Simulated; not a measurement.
All-electron atom: Pa67+ in [Ar] 3d6. Method: scalar-relativistic Kohn-Sham, PBEsol, spin-polarised, spherical densities, finite nucleus; open shells are filled with parallel spins first (spin-orbit coupling, left out, can overturn this in heavy ions); Fermi nuclear charge, rms radius 5.6995 fm; computed with a radial shooting solver on a logarithmic mesh with Libxc functionals.

Radial electron density D(r) = 4 pi r^2 rho(r):

r (bohr),D(r) (e/bohr),spin D(r)
0.0005514,9.146,-0.000372
0.0006118,10.59,-0.000429
0.0006843,12.37,-0.000500
0.0007593,14.27,-0.000576
0.0008493,16.62,-0.000669
0.0009424,19.10,-0.000766
0.001054,22.14,-0.000885
0.00117,25.34,-0.00101
0.001308,29.22,-0.00116
0.001452,33.26,-0.00131
0.001611,37.74,-0.00148
0.001802,43.09,-0.00168
0.001999,48.54,-0.00188
0.002236,54.94,-0.00211
0.002481,61.34,-0.00233
0.002775,68.69,-0.00258
0.003079,75.86,-0.00282
0.003444,83.84,-0.00307
0.003821,91.36,-0.00329
0.00424,98.80,-0.00348
0.004743,106.5,-0.00364
0.005263,113.1,-0.00372
0.005886,119.4,-0.00368
0.006531,124.2,-0.00348
0.007306,127.9,-0.00294
0.008106,129.8,-0.00198
0.009067,130.2,-0.000108
0.01006,128.9,0.00295
0.01116,126.4,0.00815
0.01249,122.6,0.0178
0.01385,118.9,0.0330
0.0155,115.3,0.0608
0.0172,113.4,0.104
0.01923,113.8,0.181
0.02134,117.1,0.296
0.02387,124.0,0.495
0.02649,133.1,0.784
0.02939,143.9,1.22
0.03287,155.5,1.92
0.03648,164.0,2.88
0.0408,168.6,4.33
0.04527,167.0,6.17
0.05063,158.6,8.78
0.05618,145.8,11.8
0.06284,129.7,15.8
0.06973,116.0,19.8
0.07737,106.8,24.0
0.08654,104.0,28.2
0.09603,107.3,31.2
0.1074,113.9,32.8
0.1192,118.3,32.4
0.1333,116.3,29.9
0.1479,106.2,25.7
0.1654,87.19,20.1
0.1836,65.50,14.6
0.2037,44.13,9.65
0.2278,25.25,5.49
0.2528,13.14,2.88
0.2828,5.554,1.24
0.3138,2.124,0.488
0.3509,0.6230,0.149
0.3894,0.1639,0.0413
0.4356,0.03079,0.00823
0.4833,0.005131,0.00146

D(r) has 3 maxima, at r = 0.00878, 0.0418, 0.123 bohr, and minima at 0.0179, 0.0852 bohr, inside which lie 1.86, 11.02 electrons.

Run time: the calculation behind this took 0.12 s of wall time on one thread (processor not recorded).
